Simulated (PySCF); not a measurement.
## What settings do to a single point of [Gd(CN)2]+

The sound run of [Gd(CN)2]+ (singlet in the valence; each metal's 4f electrons, 7 of them, lie in its core potential, out of spins and levels) uses PySCF 2.14.0, RKS PBE, Gd lcecp-1-SVP with ECP53, C def2-SVP, N def2-SVP; non-relativistic Hamiltonian with scalar-relativistic core potentials where named; density fitting; no spin-orbit coupling, grid (50, 194), threshold 1e-8 Eh and 55 cycles, at the relaxed geometry:

```xyz
5

Gd    0.0101   -1.2709    0.0000
C    -0.0007    0.0832    1.8232
N    -0.0060    0.7508    2.8006
C    -0.0007    0.0832   -1.8232
N    -0.0060    0.7508   -2.8006
```

There Gd1 has a Mulliken charge of 1.44 e and the dipole about the centre of mass is 7.79 D. Each run below changes one thing and starts from free metal ions and neutral atoms unless it says otherwise; with 55 cycles, smearing, a level shift and second-order steps follow where DIIS fails, and their cycles count. Energy shifts count from the sound run. On f atoms grids over 110 angular points are at least (60, 302).

| change | outcome | cycles | energy shift (eV) | largest force component (eV/Å) | charge on Gd1 (e) | dipole about the centre of mass (D) |
| --- | --- | --- | --- | --- | --- | --- |
| grid (99, 590) | converged | 10 | 0.0010 | 0.01 | 1.44 | 7.79 |
| threshold 0.001 | converged | 6 | 0.0001 | 0.00 | 1.44 | 7.78 |
| all coordinates × 0.94 | converged | 9 | 0.94 | 7.95 | 1.31 | 7.15 |

**Question.** One further run converged with energy shift (eV) 33.07, largest force component (eV/Å) 23.70, charge on Gd1 (e) 0.32, dipole about the centre of mass (D) 3.97. Which change was it?
A. cycle limit 3
B. spin (2S) set to 12, limit 73 cycles
C. start from a density of up to 30 smeared cycles (not counted)

**Answer.** B.

**Question.** And the other changes listed?

**Answer.** 
```json
{"change": "start from a density of up to 30 smeared cycles (not counted)", "outcome": "converged", "cycles": "8", "energy shift (eV)": "0.0000", "largest force component (eV/Å)": "0.01", "charge on Gd1 (e)": "1.44", "dipole about the centre of mass (D)": "7.79"}
{"change": "cycle limit 3", "outcome": "not converged", "cycles": "3", "energy shift (eV)": "–", "largest force component (eV/Å)": "–", "charge on Gd1 (e)": "–", "dipole about the centre of mass (D)": "–"}
```

Unsound on purpose, so not properties of the compound: spin (2S) set to 12, limit 73 cycles.

Forces carry noise of the integration grid, about 0.01 to 0.03 eV/Å.

An lcecp potential fixes the number of 4f electrons, so in runs with it no electron can move into or out of that shell.

Time and hardware: 8 timed runs behind this (inputs of 5 atoms; 1 unconverged or failed) lasted 0.8 to 92 s of wall time each (median 4.4 s), on 2 threads of Arm Neoverse V1. The hosts were shared with other jobs.
